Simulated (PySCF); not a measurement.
C3H9In, SMILES C[CH](C)[InH2].

Geometry optimised at B3LYP-D3(BJ)/def2-SVP. The structure was generated by enumeration; whether it is a known compound was not checked. The def2 effective core potentials stand for the cores of In; spin–orbit coupling is left out.

Two levels are set side by side: TDA-PBE/def2-SVPD (PySCF) and TDA-B3LYP/def2-SVPD (PySCF). Vertical, same geometry. The lowest singlet is HOMO→LUMO 100 % with PBE and HOMO→LUMO 100 % with the other functional; states are paired by order. Differences are taken from unrounded values.

```tsv
quantity	TDA-B3LYP
lowest singlet excitation (eV)	3.71
lowest triplet excitation (TDA) (eV)	3.44
first bright state (f over 0.05) (eV)	6.20
its oscillator strength	0.28
```

Question: What does TDA-PBE give, and how far is it from TDA-B3LYP? (The exact figures need the calculation; the answer reports its results.)

Answer: 
```csv
quantity,TDA-PBE,TDA-PBE minus TDA-B3LYP
lowest singlet excitation (eV),3.46,-0.25
lowest triplet excitation (TDA) (eV),3.19,-0.24
first bright state (f over 0.05) (eV),5.92,-0.29
its oscillator strength,0.21,-0.07
```

A lower first singlet is the usual sign of a functional without exact exchange. Differences between two approximate levels are no errors against the true value.

Rough cost on one machine, each run with all the roots and properties that it gave: TDA-B3LYP against TDA-PBE within a factor of 2.
